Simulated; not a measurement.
```yaml
crystal:
  periodic: [false, false, false]
  atoms:
    - {symbol: Cu, position_ang: [0.233629, 1.576697, -0.493239]}
    - {symbol: Cu, position_ang: [-1.503936, -0.364378, -0.629735]}
    - {symbol: Cu, position_ang: [-0.313676, 0.167452, 1.631288]}
    - {symbol: Cu, position_ang: [1.882751, -0.090346, 0.420102]}
    - {symbol: Cu, position_ang: [0.275969, -1.884835, 0.302680]}
    - {symbol: Cu, position_ang: [0.778904, -0.585531, -1.665902]}
    - {symbol: Se, position_ang: [-1.831090, -1.626676, 1.344446]}
    - {symbol: Se, position_ang: [1.315208, 1.883300, 1.590284]}
    - {symbol: Se, position_ang: [-0.837758, 0.924328, -2.499915]}
basis:
  gaussian: {orbitals: def2-TZVPD, initial_orbitals: start.molden}
total_charge: -1
magnetization: {spin_polarized: true, initial_magnetization: 1}
hamiltonian: {xc: pbe0, dispersion: d4}
scf: {omitted_lower_state_checks: [starts]}
output: {orbitals: {seedname: orbitals}}
```

The file start.molden holds the orbitals of an earlier run on this structure, at another level or in another basis.

```sh
$ dft run in.yaml --threads 4 --pin off --events-out ev --progress --plain --max-ram 6963MiB
```

Question: Does this run fit into the memory that it is given?

Answer: No. It has 459 basis functions, and the program plans for 13 GiB where 7 GiB are given.

Cost: the PBE0-D4/def2-TZVPD single point behind this (9 atoms in its input) lasted 12 s of wall time on 4 threads of Arm Neoverse V2. The host was shared with other jobs. The program was a development build.
